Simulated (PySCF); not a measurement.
Structure revision by computed shifts

A compound C7H12OSi gives the data below (simulated from a calculation) and was assigned the structure `OCC1=C[SiH2][C@H]2C[C@@H]1C2`.

¹³C{¹H} NMR (computed): δ 213.7 (C), 91.6 (C), 82.7 (CH), 40.9 (C), 33.6 (CH3), 21.7 (CH3), -9.1 (CH3).

¹H NMR (600 MHz, computed): δ 4.26 (m, 1H), 4.21 (m, 1H), 2.59 (s, 3H), 2.12 (s, 1H), 1.56 (s, 3H), 0.17 (m, 3H).

Calculated, not measured (PySCF 2.14.0 with density-fitted response routines): NMR shieldings at PBE0/pcSseg-1/GIAO, GFN2-xTB structure. One conformer, equivalent nuclei averaged, no solvent model, non-relativistic Hamiltonian.

Chemical shifts δ = σref − σ; ¹H (31.72 ppm) and ¹³C (186.93 ppm) vs TMS, all at this level.

**Question.** Compare with the shifts computed for the proposed structure, pairing carbons in order of shift.

**Answer.** Mapped SMILES: `[OH:1][CH2:2][C:3]1=[CH:4][SiH2:5][C@H:6]2[CH2:7][C@@H:8]1[CH2:9]2`. Each H is labelled by its parent atom.

```tsv
atom	computed for proposal	given list	difference
C3	184.6	213.7	-29.1
C4	115.5	91.6	+23.9
C2	75.3	82.7	-7.4
C7	36.5	40.9	-4.4
C9	36.5	33.6	+2.9
C8	35.6	21.7	+13.9
C6	17.0	-9.1	+26.1
```

The rms difference is 18.4 ppm and the largest -29.1 ppm at C3 (fully substituted alkene carbon). The proposal also would give 6 carbon signals, not 7. The carbon types in order of shift don't match either: C, CH, CH2, CH2, CH2, CH, CH for the proposal against C, C, CH, C, CH3, CH3, CH3 in the data. The proposal doesn't fit.

**Question.** Which isomer fits?

**Answer.** SMILES C[C@@](C#C)([SiH2]C)C(C)=O.

- Carbon types of the structure: 3 × C, 1 × CH, 3 × CH3, leaving 2 H on heteroatoms.
- δC 213.7: ketone carbonyl carbon; low-lying n→π* states of the double bond to the heteroatom give a large paramagnetic term (-277 ppm).
- δC 91.6: alkyne carbon; the triple bond shields along its axis, which puts it between sp3 and sp2 carbons.
- δC 82.7: terminal alkyne carbon; sp carbons lie upfield of alkene carbons because the cylindrical π system leaves one tensor component strongly shielded.
- δC 33.6: methyl carbon α to a carbonyl; α to the electron-withdrawing carbonyl group.

Other isomers checked: C=C[C@@H](C)C1=C[SiH2]CO1 (rms 37.3 ppm); C#C[SiH2]OC/C=C/CC (rms 41.0 ppm).

The data come from this structure; uniqueness wasn't tested.

Shifts are as computed. Against solution values, carbons near 30 ppm lie about +3 ppm off and those near 130 ppm about +5 ppm. Of 1211 compounds with measured shifts, 218 miss one by over three times the rms of a fit or turn the order of signals round; such compounds aren't used in these exercises. Multiplicities follow the n + 1 count of equivalent neighbours, as no J values were calculated; m marks all less simple cases, F and P coupling included.

Cost: 4 timed runs behind this (PBE0/pcSseg-1 NMR shielding; inputs of 21 atoms) took 92 s to 2.8 min of wall time each, on one thread of various Arm Neoverse and Intel Xeon processors. The hosts were shared with other jobs.
